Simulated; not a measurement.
Values are calculated unless marked as measured or tabulated.
Species: neutral hydrogen. Configuration: 2s1 (not the ground configuration).

Level of theory: non-relativistic Kohn-Sham, PBE, spin-polarised, spherical densities, point nucleus; open shells are filled with parallel spins first (a radial shooting solver on a logarithmic mesh with Libxc functionals).

Energy parts (hartree):
part                    energy
total                 -0.13619
kinetic                0.13323
electron-nucleus      -0.25803
Hartree                0.08025
exchange-correlation  -0.09164

Orbitals (lengths in bohr, moments of r in powers of bohr; <r^-3> diverges for s and p1/2):
orbital  occ.  eigenvalue (hartree)   <1/r>   <r^-3>  <r^2>
1s up       0              -0.48112   1.131        -  2.421
2s up       1              -0.08189  0.2580        -  36.54
2p up       0              -0.06859  0.2307  0.03185  32.85

The highest occupied level is 2s up at -2.228 eV. The configuration is held as typed, so some empty levels lie below it. Spin moment in Bohr magnetons: 1. Summed over all electrons, <r^2> = 36.54 bohr^2, which gives a Langevin (diamagnetic) susceptibility term of -28.9 x 10^-6 cm^3/mol.

Timing: the calculation behind this took 0.06 s of wall time on one thread (processor not recorded).
